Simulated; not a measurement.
Relaxation of C4H8Si (drawn as C1=[SiH]CCC1). Method: PBE0/def2-TZVP, restricted.

Input:
```yaml
crystal:
  periodic: [false, false, false]
  atoms:
    - { symbol: C, position_ang: [0.7572, -1.1003, -0.149] }
    - { symbol: C, position_ang: [-0.5284, -0.7951, 0.632] }
    - { symbol: C, position_ang: [-1.1087, 0.5716, 0.196] }
    - { symbol: C, position_ang: [0.0069, 1.4407, -0.294] }
    - { symbol: Si, position_ang: [1.3658, 0.5693, -0.6164] }
    - { symbol: H, position_ang: [1.4969, -1.6392, 0.4798] }
    - { symbol: H, position_ang: [0.5295, -1.6802, -1.0684] }
    - { symbol: H, position_ang: [-0.2856, -0.7497, 1.7169] }
    - { symbol: H, position_ang: [-1.2769, -1.6027, 0.4814] }
    - { symbol: H, position_ang: [-1.8358, 0.4239, -0.6315] }
    - { symbol: H, position_ang: [-1.6274, 1.0613, 1.0474] }
    - { symbol: H, position_ang: [-0.1038, 2.4936, -0.5293] }
    - { symbol: H, position_ang: [2.6103, 1.0068, -1.265] }
basis:
  gaussian: { orbitals: def2-TZVP }
hamiltonian:
  xc: pbe0
magnetization:
  spin_polarized: false
relax:
  f_tol: 0.004
  max_steps: 150
  escape_saddle: false
```

Output:

```
[...]
[...]
integrals: 0.13 GiB planned
1340 factors; their error is unknown
mean field: 1.21 GiB planned
mean field evaluation 1: about -12131.7476 eV, gradient 8.0e1 eV
mean field evaluation 2: about -12092.4182 eV, gradient 1.4e2 eV
mean field evaluation 4: about -12147.1486 eV, gradient 1.2e1 eV
mean field evaluation 8: about -12147.5556 eV, gradient 2.5e-1 eV
mean field evaluation 16: about -12147.5676 eV, gradient 6.2e-4 eV
mean field -12147.56763883 eV, -446.4148768099 hartree, gradient 9.5e-6 eV, S^2 0.000000; 0 other end points of the search recorded, 0 dependent functions left out
the calculation of the forces begins
reference -12147.56767306 eV, -446.4148780679 hartree; 23, 23 occupied and 186, 186 virtual orbitals, 1340 factors
relax step   1: F+E_penalty+E_count = -12147.56763883 eV  Δ(F+E_penalty+E_count) = +0.000e0 eV  max|allowed force component| = 1.839e0 eV/Å  Δτ_max = 0.0000 Å  (30 SCF iters, accepted)
these checks for a lower state are left out or cut short: starts, cluster_reference, orbital_swaps, neighbouring_geometries, increment
integrals: 0.13 GiB planned
1340 factors; their error is unknown
mean field: 1.21 GiB planned
mean field -12147.76112194 eV, -446.4219871831 hartree, gradient 1.8e-5 eV, S^2 0.000000; 0 other end points of the search recorded, 0 dependent functions left out
the calculation of the forces begins
reference -12147.76115605 eV, -446.4219884367 hartree; 23, 23 occupied and 186, 186 virtual orbitals, 1340 factors
relax step   2: F+E_penalty+E_count = -12147.76112194 eV  Δ(F+E_penalty+E_count) = -1.935e-1 eV  max|allowed force component| = 9.669e-1 eV/Å  Δτ_max = 0.0991 Å  (31 SCF iters, accepted)
these checks for a lower state are left out or cut short: starts, cluster_reference, orbital_swaps, neighbouring_geometries, increment
integrals: 0.13 GiB planned
1340 factors; their error is unknown
mean field: 1.21 GiB planned
mean field evaluation 32: about -12147.7941 eV, gradient 7.4e-3 eV
mean field -12147.79412205 eV, -446.4231999147 hartree, gradient 1.8e-5 eV, S^2 0.000000; 0 other end points of the search recorded, 0 dependent functions left out
the calculation of the forces begins
reference -12147.79415602 eV, -446.4232011631 hartree; 23, 23 occupied and 186, 186 virtual orbitals, 1340 factors
relax step   3: F+E_penalty+E_count = -12147.79412205 eV  Δ(F+E_penalty+E_count) = -3.300e-2 eV  max|allowed force component| = 1.839e-1 eV/Å  Δτ_max = 0.0452 Å  (32 SCF iters, accepted)
these checks for a lower state are left out or cut short: starts, cluster_reference, orbital_swaps, neighbouring_geometries, increment
integrals: 0.13 GiB planned
1340 factors; their error is unknown
mean field: 1.21 GiB planned
mean field -12147.79643291 eV, -446.4232848371 hartree, gradient 1.8e-5 eV, S^2 0.000000; 0 other end points of the search recorded, 0 dependent functions left out
the calculation of the forces begins
reference -12147.79646671 eV, -446.4232860795 hartree; 23, 23 occupied and 186, 186 virtual orbitals, 1340 factors
relax step   4: F+E_penalty+E_count = -12147.79643291 eV  Δ(F+E_penalty+E_count) = -2.311e-3 eV  max|allowed force component| = 3.009e-1 eV/Å  Δτ_max = 0.0855 Å  (31 SCF iters, accepted)
these checks for a lower state are left out or cut short: starts, cluster_reference, orbital_swaps, neighbouring_geometries, increment
integrals: 0.13 GiB planned
1340 factors; their error is unknown
mean field: 1.21 GiB planned
mean field -12147.79988081 eV, -446.4234115452 hartree, gradient 1.7e-5 eV, S^2 0.000000; 0 other end points of the search recorded, 0 dependent functions left out
the calculation of the forces begins
reference -12147.79991465 eV, -446.4234127888 hartree; 23, 23 occupied and 186, 186 virtual orbitals, 1340 factors
relax step   5: F+E_penalty+E_count = -12147.79988081 eV  Δ(F+E_penalty+E_count) = -3.448e-3 eV  max|allowed force component| = 3.530e-1 eV/Å  Δτ_max = 0.0419 Å  (32 SCF iters, accepted)
these checks for a lower state are left out or cut short: starts, cluster_reference, orbital_swaps, neighbouring_geometries, increment
integrals: 0.13 GiB planned
1340 factors; their error is unknown
mean field: 1.21 GiB planned
mean field -12147.80282021 eV, -446.4235195661 hartree, gradient 1.8e-5 eV, S^2 0.000000; 0 other end points of the search recorded, 0 dependent functions left out
the calculation of the forces begins
reference -12147.80285406 eV, -446.4235208102 hartree; 23, 23 occupied and 186, 186 virtual orbitals, 1340 factors
relax step   6: F+E_penalty+E_count = -12147.80282021 eV  Δ(F+E_penalty+E_count) = -2.939e-3 eV  max|allowed force component| = 3.471e-2 eV/Å  Δτ_max = 0.0352 Å  (31 SCF iters, accepted)
these checks for a lower state are left out or cut short: starts, cluster_reference, orbital_swaps, neighbouring_geometries, increment
integrals: 0.13 GiB planned
1340 factors; their error is unknown
mean field: 1.21 GiB planned
mean field -12147.80316871 eV, -446.4235323734 hartree, gradient 1.8e-5 eV, S^2 0.000000; 0 other end points of the search recorded, 0 dependent functions left out
the calculation of the forces begins
reference -12147.80320257 eV, -446.4235336177 hartree; 23, 23 occupied and 186, 186 virtual orbitals, 1340 factors
relax step   7: F+E_penalty+E_count = -12147.80316871 eV  Δ(F+E_penalty+E_count) = -3.485e-4 eV  max|allowed force component| = 1.385e-2 eV/Å  Δτ_max = 0.0191 Å  (32 SCF iters, accepted)
these checks for a lower state are left out or cut short: starts, cluster_reference, orbital_swaps, neighbouring_geometries, increment
integrals: 0.13 GiB planned
1340 factors; their error is unknown
mean field: 1.21 GiB planned
mean field evaluation 64: about -12147.7921 eV, gradient 4.6e-4 eV
mean field -12147.80325340 eV, -446.4235354855 hartree, gradient 1.8e-5 eV, S^2 0.000000; 0 other end points of the search recorded, 0 dependent functions left out
the calculation of the forces begins
reference -12147.80328725 eV, -446.4235367298 hartree; 23, 23 occupied and 186, 186 virtual orbitals, 1340 factors
relax step   8: F+E_penalty+E_count = -12147.80325340 eV  Δ(F+E_penalty+E_count) = -8.468e-5 eV  max|allowed force component| = 6.958e-3 eV/Å  Δτ_max = 0.0048 Å  (32 SCF iters, accepted)
these checks for a lower state are left out or cut short: starts, cluster_reference, orbital_swaps, neighbouring_geometries, increment
integrals: 0.13 GiB planned
1340 factors; their error is unknown
mean field: 1.21 GiB planned
mean field -12147.80325746 eV, -446.4235356350 hartree, gradient 1.8e-5 eV, S^2 0.000000; 0 other end points of the search recorded, 0 dependent functions left out
the calculation of the forces begins
reference -12147.80329132 eV, -446.4235368792 hartree; 23, 23 occupied and 186, 186 virtual orbitals, 1340 factors
relax step   9: F+E_penalty+E_count = -12147.80325746 eV  Δ(F+E_penalty+E_count) = -4.067e-6 eV  max|allowed force component| = 1.106e-3 eV/Å  Δτ_max = 0.0007 Å  (33 SCF iters, accepted)
integrals: 0.13 GiB planned
1340 factors; their error is unknown
mean field: 1.21 GiB planned
mean field evaluation 96: about -12147.8033 eV, gradient 4.9e-3 eV
mean field -12147.80325746 eV, -446.4235356350 hartree, gradient 1.8e-5 eV, S^2 0.000000; 1 other end points of the search recorded, 0 dependent functions left out
the calculation of the forces begins
reference -12147.80329132 eV, -446.4235368792 hartree; 23, 23 occupied and 186, 186 virtual orbitals, 1340 factors
Total energy: -12147.80329132 eV, -446.4235368792 hartree
Atom 0 at     0.757911    -1.141500    -0.184000 Å, force    -0.000306     0.000541    -0.000617 eV/Å
Atom 1 at    -0.487674    -0.755967     0.640688 Å, force    -0.001007    -0.000430    -0.000607 eV/Å
Atom 2 at    -1.112678     0.570105     0.159747 Å, force     0.000189     0.000025     0.000771 eV/Å
Atom 3 at    -0.022591     1.500078    -0.318769 Å, force    -0.000388     0.000968    -0.000246 eV/Å
Atom 4 at     1.385475     0.575300    -0.588714 Å, force     0.000650    -0.000175    -0.001106 eV/Å
Atom 5 at     1.438281    -1.782574     0.377734 Å, force     0.000450    -0.000339     0.000796 eV/Å
Atom 6 at     0.491366    -1.674639    -1.103244 Å, force     0.000028     0.000270     0.000669 eV/Å
Atom 7 at    -0.169763    -0.615941     1.678423 Å, force     0.000144    -0.000228    -0.000350 eV/Å
Atom 8 at    -1.229268    -1.559786     0.634729 Å, force    -0.000112     0.000015     0.000213 eV/Å
Atom 9 at    -1.827643     0.377215    -0.653477 Å, force     0.000206    -0.000638    -0.000057 eV/Å
Atom 10 at    -1.697467     1.012450     0.973969 Å, force     0.000043     0.000037    -0.000121 eV/Å
Atom 11 at    -0.227655     2.552747    -0.459025 Å, force     0.000209     0.000059     0.000467 eV/Å
Atom 12 at     2.701706     0.942512    -1.158161 Å, force    -0.000106    -0.000104     0.000189 eV/Å
Dipole moment:     0.059394    -0.203306    -0.000253 e Å
```

Vibrations at the relaxed geometry, end of the output:

```
Atom 5 at     1.438281    -1.782574     0.377734 Å, force     0.000388    -0.000312     0.000848 eV/Å
Atom 6 at     0.491366    -1.674639    -1.103244 Å, force    -0.000031     0.000300     0.000662 eV/Å
Atom 7 at    -0.169763    -0.615941     1.678423 Å, force     0.000124    -0.000237    -0.000360 eV/Å
Atom 8 at    -1.229268    -1.559786     0.634729 Å, force    -0.000123     0.000043     0.000169 eV/Å
Atom 9 at    -1.827643     0.377215    -0.653477 Å, force     0.000194    -0.000575    -0.000100 eV/Å
Atom 10 at    -1.697467     1.012450     0.973969 Å, force     0.000041     0.000058    -0.000130 eV/Å
Atom 11 at    -0.227655     2.552747    -0.459025 Å, force     0.000176     0.000057     0.000490 eV/Å
Atom 12 at     2.701706     0.942512    -1.158161 Å, force    -0.000110    -0.000103     0.000187 eV/Å
Dipole moment:     0.059391    -0.203304    -0.000255 e Å
Vibrations: 205.56 261.81 415.47 458.81 549.28 663.44 680.41 741.06 803.71 844.70 872.51 947.41 965.12 988.88 1060.71 1101.82 1126.23 1215.39 1236.02 1292.10 1336.90 1351.73 1448.64 1470.75 1484.41 2259.95 2992.42 3042.45 3050.39 3056.11 3095.55 3123.57 3231.31 cm⁻¹, zero-point energy 2.936850 eV
```

Outcome: the intended bonds are there; minimum. Another start of this set ends 53.0 kJ/mol lower at this level (CC1=C[SiH2]C1; Cs). Bonds are judged by distance (1.2 times the sum of covalent radii, 1.32 for bridging hydrogen, 1.5 where pieces are held stiffly; atoms across a flat four-ring of two O, N, S or halogen bridges, and doubly bridged s-block atoms, are not joined).
